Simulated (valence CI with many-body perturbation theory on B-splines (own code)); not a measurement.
## E1 line list for Cm XXXII

Computed by configuration interaction combined with many-body perturbation theory (CI+MBPT): five valence electrons over a frozen Dirac-Fock core [Kr] 4d10 4f14, radial functions for each j: 9 s, 9 p, 8 d, 6 f, 3 g, 1 h, with the one-electron correlation potential Σ1, the two-electron term Σ2, the three-electron term Σ3, Breit, model QED; selected CI, second order for the rest (own B-spline code, finite nucleus).

The last digits are not significant, and no measured levels were compared; by estimate large intervals hold to a few tenths of a per cent, small ones and those within an open d or f shell to about a per cent. The list stops below the first excitations out of the core.

Lines 1 to 22 of 22 in falling wavelength, among levels below 1595200 cm⁻¹, chosen from the strongest by gf and those to the six lowest levels. Wavelengths and rates use the calculated energies. Electric multipoles are in the length gauge, E1 and E2 with the static RPA response of the core. Weak lines are less certain than strong ones. Lines between different terms over intervals too small for the method are left out, as are lines whose strength nearly cancels. The highest levels of a list are the least certain.

Levels are named by their leading jj configuration (3d3/2^4 stands for four electrons in 3d with j = 3/2), which in mixed levels can hold well under half, so a name can repeat and another be missing.

```tsv
λ vac (nm)	Upper	Lower	A (s⁻¹)	S (a.u.)
116.2	(5s^2 5p3/2^3) J=3/2	(5s 5p1/2^2 5p3/2^2) J=3/2	5.10e+05	1.58e-03
106.6	(5s^2 5p3/2^3) J=3/2	(5s 5p1/2^2 5p3/2^2) J=1/2	1.88e+05	4.49e-04
60.34	(5s^2 5p1/2^2 5d3/2) J=3/2	(5s^2 5p1/2 5p3/2^2) J=1/2	1.19e+05	5.17e-05
58.66	(5s^2 5p3/2^3) J=3/2	(5s 5p1/2^2 5p3/2^2) J=5/2	5.77e+05	2.30e-04
49.35	(5s^2 5p1/2^2 5d3/2) J=3/2	(5s^2 5p1/2 5p3/2^2) J=5/2	5.17e+06	1.23e-03
43.26	(5s^2 5p1/2^2 5d3/2) J=3/2	(5s^2 5p1/2 5p3/2^2) J=3/2	2.34e+05	3.73e-05
27.18	(5s^2 5p1/2^2 5d5/2) J=5/2	(5s^2 5p1/2 5p3/2^2) J=5/2	4.52e+07	2.69e-03
25.99	(5s^2 5p3/2^3) J=3/2	(5s^2 5p1/2^2 5d5/2) J=5/2	3.71e+05	1.29e-05
25.22	(5s^2 5p1/2^2 5d5/2) J=5/2	(5s^2 5p1/2 5p3/2^2) J=3/2	4.74e+07	2.25e-03
18.18	(5s^2 5p3/2^3) J=3/2	(5s^2 5p1/2^2 5d3/2) J=3/2	9.53e+05	1.13e-05
17.18	(5s 5p1/2^2 5p3/2^2) J=5/2	(5s^2 5p1/2 5p3/2^2) J=5/2	8.24e+09	1.24e-01
16.37	(5s 5p1/2^2 5p3/2^2) J=5/2	(5s^2 5p1/2 5p3/2^2) J=3/2	1.17e+10	1.52e-01
16.08	(5s 5p1/2^2 5p3/2^2) J=1/2	(5s^2 5p1/2 5p3/2^2) J=1/2	2.60e+10	1.07e-01
15.88	(5s 5p1/2^2 5p3/2^2) J=3/2	(5s^2 5p1/2 5p3/2^2) J=1/2	7.00e+06	5.53e-05
15.00	(5s 5p1/2^2 5p3/2^2) J=3/2	(5s^2 5p1/2 5p3/2^2) J=5/2	3.12e+10	2.08e-01
14.55	(5s 5p1/2^2 5p3/2^2) J=1/2	(5s^2 5p1/2 5p3/2^2) J=3/2	7.21e+07	2.19e-04
14.39	(5s 5p1/2^2 5p3/2^2) J=3/2	(5s^2 5p1/2 5p3/2^2) J=3/2	9.92e+09	5.83e-02
10.62	(5s^2 5p1/2^2 5d3/2) J=3/2	(5s^2 5p1/2^2 5p3/2) J=3/2	2.30e+10	5.45e-02
9.037	(5s^2 5p1/2^2 5d5/2) J=5/2	(5s^2 5p1/2^2 5p3/2) J=3/2	2.55e+11	5.57e-01
7.571	(5s 5p1/2^2 5p3/2^2) J=5/2	(5s^2 5p1/2^2 5p3/2) J=3/2	1.84e+11	2.36e-01
7.156	(5s 5p1/2^2 5p3/2^2) J=1/2	(5s^2 5p1/2^2 5p3/2) J=3/2	3.13e+11	1.13e-01
7.116	(5s 5p1/2^2 5p3/2^2) J=3/2	(5s^2 5p1/2^2 5p3/2) J=3/2	6.50e+11	4.62e-01
```

Cost: the calculation behind this took 2.4 min of wall time on one thread of Arm Neoverse V2. The host was shared, so the time is rough.
